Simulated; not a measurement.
`OC[SiH](O)F` + CH₄ → `C[SiH](F)CO` + H₂O  (formal exchange of groups at the Si–O bond)

Isolated molecules relaxed with PBE0-D4/def2-TZVP; ΔE leaves out vibrations. CBS: MP2 limit from def2 TZ/QZ plus the TZ coupled-cluster correction, frozen cores. This one scheme is used for every species. Functionals use def2-TZVPP. Each species was taken in one conformer, which may not be the lowest.

`OC[SiH](O)F`:

Cartesian coordinates in Å:
```
O 0.601 0.663 -1.437
C 0.360 0.969 -0.059
Si -0.288 -0.582 0.772
O -1.577 -1.145 -0.050
F 0.922 -1.632 0.687
H 1.360 0.075 -1.483
H -0.399 1.755 -0.046
H 1.252 1.385 0.427
H -0.680 -0.464 2.191
H -1.549 -1.024 -1.003
```

CH₄:

Z-matrix (Å, degrees):
```
C
H 1 1.090
H 1 1.090 2 109.5
H 1 1.090 2 109.5 3 -120.0
H 1 1.090 2 109.5 3 120.0
```

`C[SiH](F)CO`:

Z-matrix (Å, degrees):
```
C
Si 1 1.855
H 1 1.093 2 111.3
H 1 1.092 2 110.9 3 120.6
H 1 1.094 2 110.4 3 -120.0
F 2 1.613 1 109.2 3 -60.4
C 2 1.879 1 113.4 3 56.0
H 2 1.485 1 111.8 3 -177.8
O 7 1.422 2 111.7 1 -170.4
H 7 1.095 2 109.9 1 71.4
H 7 1.101 2 110.8 1 -45.5
H 9 0.961 7 108.3 2 52.8
```

H₂O:

```xyz
3

O    -0.364   -0.138    0.011
H     0.190   -0.011   -0.763
H     0.174    0.149    0.752
```

```json
{"level": "PBE-D4", "ΔE (kcal/mol)": "25.6", "difference from CCSD(T)/CBS": "-1.5"}
{"level": "PBE", "ΔE (kcal/mol)": "25.9", "difference from CCSD(T)/CBS": "-1.2"}
{"level": "r2SCAN", "ΔE (kcal/mol)": "28.4", "difference from CCSD(T)/CBS": "1.3"}
{"level": "HF/def2-TZVPP", "ΔE (kcal/mol)": "31.1", "difference from CCSD(T)/CBS": "4.0"}
{"level": "SCS-MP2/def2-TZVPP", "ΔE (kcal/mol)": "28.7", "difference from CCSD(T)/CBS": "1.6"}
{"level": "CCSD/def2-TZVPP", "ΔE (kcal/mol)": "28.1", "difference from CCSD(T)/CBS": "1.0"}
{"level": "HF/def2-QZVPP", "ΔE (kcal/mol)": "31.1", "difference from CCSD(T)/CBS": "4.0"}
{"level": "HF/CBS(def2)", "ΔE (kcal/mol)": "31.2", "difference from CCSD(T)/CBS": "4.1"}
{"level": "MP2/CBS(def2)", "ΔE (kcal/mol)": "27.4", "difference from CCSD(T)/CBS": "0.3"}
{"level": "CCSD/CBS(def2)", "ΔE (kcal/mol)": "27.4", "difference from CCSD(T)/CBS": "0.3"}
{"level": "CCSD(T)/CBS", "ΔE (kcal/mol)": "27.1", "difference from CCSD(T)/CBS": "0"}
```

Largest T1 diagnostic among the species: 0.011.

In def2-TZVPP, CCSD(T) changes the Hartree–Fock value by −3.3 kcal/mol (the triples alone add −0.3 kcal/mol) and MP2 changes it by −3.0 kcal/mol.

CCSD(T)/CBS has its own doubt, a few kJ/mol and more with outer-core shells, so smaller differences from it don't rank the levels.

Wall-clock times of runs on species here (3 to 12 atoms): PBE-D4/def2-TZVPP single point (4 runs), 0.25 to 2.6 s each on 2 to 4 threads; PBE0-D4/def2-TZVPP single point (4 runs), 0.2 to 3 s each on 2 to 4 threads; PBE0-D4/def2-TZVP vibrational analysis (3 runs), 0.8 to 91 s each on 2 to 4 threads; PBE0-D4/def2-TZVP relaxation (4 runs), 0.8 to 44 s each on 2 to 4 threads; MP2/def2-QZVPP single point (2 runs), 20 to 25 s each on 4 threads; CCSD(T)/def2-TZVPP single point (4 runs), 0.3 s to 3.6 min each on 2 to 4 threads. The processor was Arm Neoverse V1 (where recorded). Some hosts were shared, so the times are rough. The program was a development build.
